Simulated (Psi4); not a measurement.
trifluoromethane (CHF3), singlet, geometry from GFN2-xTB, with bond 4-1 at 1.6 times its length. Base run: Psi4 with CAM-B3LYP/def2-SV(P).

The Psi4 input:
```
memory 2 GB

molecule mol {
0 1
  C     0.001846    0.001479    0.337026
  H     0.007891    0.006322    1.440843
  F     0.027274    1.242683   -0.133867
  F     1.698072   -1.035191   -0.412208
  F    -1.091368   -0.597932   -0.119665
}

set basis def2-sv(p)
set reference rks

energy('cam-b3lyp')
print_variables()
```

The base run was repeated with changes; each row names its change, and settings that it needs were set with it.

```tsv
change	ΔE vs base (mEh)	SCF cycles	grid points	basis functions	outcome
base	0.000	9	109310	58	converged
scf_type = dfdirj+cosx	-	-	-	-	input refused
dft_radial_scheme = becke	0.000	9	95553	58	converged
scf_type = out_of_core	0.018	9	109310	58	converged
dft_spherical_points = 194	-0.056	9	70225	58	converged
e_convergence = 1e-10	0.000	13	109310	58	converged
cholesky_tolerance = 1e-3 (with scf_type cd)	-	-	-	-	input refused
dft_radial_points = 150	0.000	9	217478	58	converged
dft_spherical_points = 110	0.225	9	39825	58	converged
dft_nuclear_scheme = becke	-0.012	9	109065	58	converged
puream = false	-8.871	9	109310	62	converged
soscf = true	0.000	7	109310	58	converged
dft_spherical_points = 974	0.009	9	352097	58	converged
```

- scf_type = dfdirj+cosx: ended with `psi4.driver.p4util.exceptions.ValidationError: SCF: SCF_TYPE (DFDIRJ+COSX) not supported for range-separated functionals, plese use SCF_TYPE = 'DF' to automatically select the correct JK build.`
- cholesky_tolerance = 1e-3 (with scf_type cd): ended with `psi4.driver.p4util.exceptions.ValidationError: SCF: SCF_TYPE (CD) not supported for range-separated functionals, plese use SCF_TYPE = 'DF' to automatically select the correct JK build.`
